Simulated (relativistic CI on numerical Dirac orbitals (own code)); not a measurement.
**Line list: Electric-dipole lines, Fm²⁶⁺**

Calculated at this level of theory: Dirac-Coulomb-Breit CI, orbitals from a KLI potential per configuration, model QED, unscaled Slater integrals (own radial code, finite nucleus).

Configurations in the expansion (outside the closed core [Kr] 4d10 4f14): 5s2 5p6 5d6, 5s2 5p6 5d5 5f, 5s2 5p5 5d7, 5s2 5p6 5d5 6s, 5s2 5p6 5d5 5g, 5s 5p6 5d7, 5s2 5p5 5d6 5f, 5s2 5p6 5d5 6p, 5s2 5p6 5d4 5f 6s, 5s2 5p5 5d6 5g, 5s 5p6 5d6 5f, 5s2 5p6 5d4 6s 6p, 5s2 5p6 5d5 7s, 5s 5p6 5d6 6s, 5p6 5d7 6p, 5s2 5p6 5d4 6s2, 5s2 5p6 5d3 5f 6s2, 5s2 5p6 5d3 5g 6s2, 5s2 5p5 5d4 5f 6s2, 5p6 5d8, 5p5 5d9, 5p5 5d8 5f. Double excitations out of closed p, d and f shells are left out; levels of such configurations are missing from the list, as are those of other unlisted configurations, and high levels can miss mixing partners. These lack a partner that the ground configuration has and come out too high: 5s2 5p5 5d6 5g.

```
λ vac (Å)                 Lower                       Upper   A (s⁻¹)  log gf  S velocity/length
   61.801  5s2 5p6 5d6 3P_2 [2]  5s2 5p6 5d5 5f 3P°_2 [374]  5.88e+11    0.23               0.74
   62.140  5s2 5p6 5d6 3P_2 [2]  5s2 5p6 5d5 5f 3D°_1 [353]  6.89e+11    0.08               0.74
   62.218  5s2 5p6 5d6 3P_2 [2]  5s2 5p6 5d5 5f 3F°_3 [350]  6.65e+11    0.43               0.76
   62.281  5s2 5p6 5d6 3P_2 [2]  5s2 5p6 5d5 5f 3F°_2 [347]  5.69e+11    0.22               0.76
   62.290  5s2 5p6 5d6 3F_4 [1]  5s2 5p6 5d5 5f 3F°_4 [324]  4.15e+12    1.34               0.75
   62.340  5s2 5p6 5d6 3F_4 [1]  5s2 5p6 5d5 5f 3G°_5 [323]  4.32e+12    1.44               0.78
   62.369  5s2 5p6 5d6 3P_2 [2]  5s2 5p6 5d5 5f 3D°_3 [346]  2.84e+12    1.06               0.76
   62.382  5s2 5p6 5d6 3P_2 [2]  5s2 5p6 5d5 5f 3P°_2 [345]  4.73e+11    0.14               0.73
   62.385  5s2 5p6 5d6 3P_2 [2]  5s2 5p6 5d5 5f 3D°_1 [344]  2.40e+12    0.62               0.74
   62.469  5s2 5p6 5d6 3P_2 [2]  5s2 5p6 5d5 5f 3F°_3 [342]  5.89e+11    0.38               0.76
   62.614  5s2 5p6 5d6 3P_2 [2]  5s2 5p6 5d5 5f 3F°_3 [337]  2.46e+11    0.01               0.75
   62.617  5s2 5p6 5d6 3F_4 [1]  5s2 5p6 5d5 5f 3D°_3 [315]  3.03e+11    0.10               0.74
   62.620  5s2 5p6 5d6 3P_2 [2]  5s2 5p6 5d5 5f 3D°_1 [336]  6.62e+11    0.07               0.74
   62.621  5s2 5p6 5d6 3P_0 [3]  5s2 5p6 5d5 5f 3D°_1 [398]  4.21e+12    0.87               0.74
   62.664  5s2 5p6 5d6 3P_2 [2]  5s2 5p6 5d5 5f 3G°_3 [333]  4.09e+11    0.23               0.76
   62.833  5s2 5p6 5d6 3F_4 [1]  5s2 5p6 5d5 5f 3D°_3 [309]  2.65e+12    1.04               0.73
   62.838  5s2 5p6 5d6 3P_2 [2]  5s2 5p6 5d5 5f 3P°_2 [328]  2.16e+12    0.81               0.74
   62.888  5s2 5p6 5d6 3F_4 [1]  5s2 5p6 5d5 5f 3F°_3 [307]  8.05e+11    0.52               0.74
   62.951  5s2 5p6 5d6 3F_4 [1]  5s2 5p6 5d5 5f 3F°_3 [304]  3.52e+11    0.17               0.72
   63.056  5s2 5p6 5d6 3F_4 [1]  5s2 5p6 5d5 5f 3G°_5 [301]  2.48e+11    0.21               0.77
   63.069  5s2 5p6 5d6 3P_2 [2]  5s2 5p6 5d5 5f 3S°_1 [320]  7.64e+11    0.14               0.73
   63.313  5s2 5p6 5d6 3F_4 [1]  5s2 5p6 5d5 5f 3H°_4 [295]  2.22e+11    0.08               0.76
   63.465  5s2 5p6 5d6 3F_4 [1]  5s2 5p6 5d5 5f 3F°_4 [290]  1.86e+11    0.00               0.75
   63.609  5s2 5p6 5d6 3P_2 [2]  5s2 5p6 5d5 5f 3P°_2 [306]  3.08e+11   -0.03               0.73
   69.024  5s2 5p6 5d6 5D_3 [4]  5s2 5p6 5d5 5f 3F°_4 [290]  2.09e+11    0.13               0.73
   69.205  5s2 5p6 5d6 5D_4 [5]  5s2 5p6 5d5 5f 3F°_4 [290]  2.02e+11    0.12               0.71
   69.580  5s2 5p6 5d6 3G_5 [7]  5s2 5p6 5d5 5f 3G°_5 [301]  2.47e+11    0.29               0.68
   69.619  5s2 5p6 5d6 3H_6 [8]  5s2 5p6 5d5 5f 3G°_5 [301]  4.63e+11    0.57               0.68
   76.188  5s2 5p6 5d6 3H_6 [8]  5s2 5p6 5d5 5f 3L°_7 [167]  1.21e+11    0.20               0.79
   76.463  5s2 5p6 5d6 3F_4 [1]   5s2 5p6 5d5 5f 3G°_5 [64]  1.06e+11    0.01               0.75
```

Terms are leading LS components. Brackets give the number of a level in order of energy, since labels repeat. The list gives strong lines, with weight on those to low levels, among the lowest 400 of 10701 levels, so that lines to higher ones, which can be the strongest, are missing. Levels whose partners in the same complex of configurations lie outside the list can be far off, and so can their lines. Rates are taken at the computed energies, electric ones in the length gauge. A velocity-to-length ratio far from 1 marks an uncertain rate.

At this charge energies of transitions that change n are usually good to better than 1 %, and those within a shell (Δn = 0) to a few per cent. Terms inside the open d or f shell come out 10 to 20 % too wide with unscaled integrals.

LS names give the leading component of a level, which can be under half, so a name can repeat, a term be missing and a line seem to break the LS rules.

The run behind this took 14 s of wall time on one thread of Arm Neoverse V2. The host was shared with other jobs.
